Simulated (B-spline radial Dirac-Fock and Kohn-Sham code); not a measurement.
# Ra²⁺: non-radiative channels of the 3s vacancy

System: Ra²⁺ in the configuration [Xe] 4f14 5d10 6s2 6p6, inside a Watson sphere of charge -2 and radius 2.2 Å (a model of the Madelung potential; inside it an electron's potential energy is raised by 13.1 eV).

Method: a relativistic independent-particle model: LDA orbitals of the hole state, radiative multipoles to third order, Auger rates from the Coulomb interaction with a continuum orbital, Dirac-Fock energies. Computed with a radial finite-basis atomic code. Kinetic energies are configuration averages from the vacuum level; the two-hole energies are estimated from single-hole states.

| transition | kinetic energy (eV) | width (meV) | share (%) |
| --- | --- | --- | --- |
| M1-M2N6 | 1.38 | 231 | 1.2 |
| M1-M2N7 | 8.89 | 238 | 1.2 |
| M1-M2O1 | 48.09 | 285 | 1.5 |
| M1-M3N3 | 102.2 | 989 | 5.1 |
| M1-M2O2 | 107.6 | 289 | 1.5 |
| M1-M2O3 | 147.9 | 363 | 1.9 |
| M1-M2O5 | 244.0 | 249 | 1.3 |
| M1-M4N1 | 307.9 | 518 | 2.7 |
| M1-M3N4 | 344.0 | 261 | 1.3 |
| M1-M3N5 | 378.6 | 545 | 2.8 |
| M1-M5N1 | 450.7 | 714 | 3.7 |
| M1-M3N6 | 698.8 | 4030 | 20.8 |
| M1-M3N7 | 708.0 | 4930 | 25.4 |
| M1-M3O1 | 746.5 | 230 | 1.2 |
| M1-M5N3 | 784.8 | 229 | 1.2 |
| M1-M3O2 | 805.6 | 230 | 1.2 |
| M1-M3O3 | 846.6 | 207 | 1.1 |
| M1-M4N5 | 918.5 | 226 | 1.2 |
| M1-M5N4 | 1027.1 | 258 | 1.3 |
| M1-M5N5 | 1062.5 | 354 | 1.8 |
| M1-M4N6 | 1241.8 | 196 | 1.0 |
| M1-M5N6 | 1382.6 | 229 | 1.2 |
| M1-M5N7 | 1392.5 | 350 | 1.8 |
| M1-N1N5 | 2961.6 | 193 | 1.0 |

Coster-Kronig rates are the weakest part of this model and often come out 1.5 to 2.5 times too large. The listed channels hold 84 % of the non-radiative rate. Summed by principal shells, of 19.4 eV in all: MMN 77.1 %, MMO 13.5 %, MNN 6.1 %, MMP 1.6 %, MNO 1.4 %.
